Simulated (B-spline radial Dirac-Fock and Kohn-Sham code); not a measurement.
**Electron momentum distribution of Es⁹²⁺: Compton profiles**

System: Es⁹²⁺, configuration [He] 2s2 2p3.

Input file task.json (cfg lists n, l and occupation; rrms is the nuclear radius in fm):

```json
{"items": [{
  "Z": 99,
  "q": 92,
  "cfg": [[1, 0, 2], [2, 0, 2], [2, 1, 3]],
  "A": 252,
  "rrms": 5.8505,
  "do": ["scatter"],
  "s": [0.0, 0.08, 0.1, 0.12, 0.15, 0.18, 0.22, 0.28, 0.34, 0.42, 0.53, 0.65, 0.81, 1.0, 1.24, 1.53, 1.9, 2.35, 2.91, 3.6, 4.46, 5.52, 6.83],
  "pz": [0, 0.1, 0.2, 0.3, 0.4, 0.5, 0.6, 0.8, 1.0, 1.2, 1.4, 1.6, 1.8, 2.0, 2.5, 3.0, 4.0, 5.0, 7.0, 10.0, 15.0, 20.0, 30.0, 40.0, 60.0, 100.0],
  "hv_scatter": [1000, 10000, 17479.3, 20000, 30000, 50000, 500000, 1000000]
}]}
```

Command: `python xray_run.py task.json out`

Model: the impulse approximation on Dirac-Fock densities. Program: an atomic code on a B-spline grid. pz is in atomic units of momentum; subshell profiles are per electron, for a selection of subshells; open shells are spread over both j values by their weights.

```csv
pz,J total,J 1s1/2,J 2p1/2,J 2p3/2
0,0.09706,0.00656,0.0110,0.0134
1.4,0.09685,0.00656,0.0110,0.0134
1.6,0.09678,0.00655,0.0110,0.0134
1.8,0.09671,0.00655,0.0110,0.0134
2,0.09663,0.00655,0.0110,0.0134
2.5,0.09639,0.00655,0.0110,0.0134
3,0.09610,0.00655,0.0110,0.0134
4,0.09537,0.00654,0.0110,0.0134
5,0.09443,0.00652,0.0110,0.0134
7,0.09200,0.00649,0.0109,0.0134
10,0.08710,0.00642,0.0109,0.0132
15,0.07649,0.00625,0.0106,0.0126
20,0.06446,0.00602,0.00998,0.0115
30,0.04234,0.00543,0.00793,0.00806
40,0.02721,0.00475,0.00556,0.00481
60,0.01294,0.00338,0.00226,0.00139
100,0.004468,0.00152,0.000383,0.000127
```

J(0) = 0.09706. The 2s1/2 subshell gives the largest part, 48 %.

Mean momentum ⟨p⟩ by subshell (a.u.): 1s1/2 130, 2s1/2 47.3, 2p1/2 60.5, 2p3/2 46.6.

Values without a named source are computed, but for edge energies of neutral atoms, which are taken from tables.
